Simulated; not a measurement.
Gas-phase electronic energies from the program, PBE0-D4/def2-TZVP geometries. CCSD(T)/CBS is the MP2 limit (def2-TZVPP, def2-QZVPP) plus CCSD(T) − MP2 in def2-TZVPP, frozen cores. This one scheme is used for every species. For Br outer-core shells are correlated without core-valence functions, which leaves a few kJ/mol of doubt a bond. Scalar relativity is left out up to krypton. Each species was taken in one conformer, which may not be the lowest.

Reaction (ligand exchange at the Al–O bond): `C[CH2][Al]([OH])[Cl]` + HBr → `C[CH2][Al]([Cl])[Br]` + H₂O

```json
{"species": "`C[CH2][Al]([OH])[Cl]`", "CCSD(T)/CBS(def2) energy (Eh)": "-856.82954"}
{"species": "HBr", "CCSD(T)/CBS(def2) energy (Eh)": "-2573.91920"}
{"species": "`C[CH2][Al]([Cl])[Br]`", "CCSD(T)/CBS(def2) energy (Eh)": "-3354.38028"}
{"species": "H₂O", "CCSD(T)/CBS(def2) energy (Eh)": "-76.37941"}
```

**Question.** Work out ΔE.

**Answer.** ΔE = (-3354.38028) + (-76.37941) − (-856.82954) − (-2573.91920) = -0.01095 Eh = -6.9 kcal/mol.

Largest T1 diagnostic among the species: 0.010.

From BLYP to BHLYP (50 % exact exchange), in def2-TZVPP and without D4, ΔE moves by −1.9 kcal/mol. The D4 term adds −0.9 kcal/mol with B3LYP and −0.5 kcal/mol with PBE0; it sums over pairs of atoms, weighted by their polarisabilities, and B3LYP, whose exchange is more repulsive, gets the larger term.

B3LYP here is the variant with VWN-RPA as its local correlation; programs differ in this.

Wall-clock times of runs on species here (2 to 11 atoms): PBE0-D4/def2-TZVPP single point (4 runs), 0.2 to 8 s each; CCSD(T)/def2-TZVPP single point (4 runs), 0.3 s to 7.7 min each. They ran on 2 to 4 threads of various AMD EPYC and Arm Neoverse processors (where recorded). Some hosts were shared, so the times are rough. The program was a development build.
